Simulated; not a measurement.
The gradient vanishes at this geometry of C2H12Si3, reached from a start meant as C2H12Si3 (point group C1).

```xyz
17

C      2.5297     0.1607    -0.1436
C     -0.5369    -0.1957     0.5075
Si    -2.1929     0.7093     0.5598
Si     0.8771     1.0117     0.1542
Si    -0.6076    -1.6223    -0.7231
H     -0.4845    -1.0958    -2.1190
H     -1.9037    -2.3663    -0.6162
H      0.5066    -2.5940    -0.4853
H     -0.3666    -0.6270     1.5105
H     -2.0763     2.0150     1.2846
H     -3.2257    -0.1254     1.2505
H     -2.6618     0.9857    -0.8343
H      0.5029     1.8248    -1.0490
H      1.0041     1.9496     1.3171
H      2.4985    -0.4902    -1.0292
H      2.8213    -0.4533     0.7209
H      3.3157     0.9132    -0.3054
```
Charge 0, spin multiplicity 1.

A frequency calculation with PBE/def2-TZVP, restricted follows. What does it show?

Minimum. Harmonic wavenumbers (cm⁻¹): 48, 98, 103, 122, 145, 157, 200, 223, 452, 480, 553, 584, 594, 616, 664, 703, 770, 800, 812, 859, 866, 882, 905, 912, 914, 917, 923, 932, 1000, 1006, 1236, 1406, 1408, 2139, 2143, 2147, 2153, 2156, 2160, 2160, 2166, 2973, 2976, 3053, 3056. The intended structure (SMILES C[C@H]([SiH3])[SiH2][SiH3]) lies 12.4 kcal/mol higher at this level.
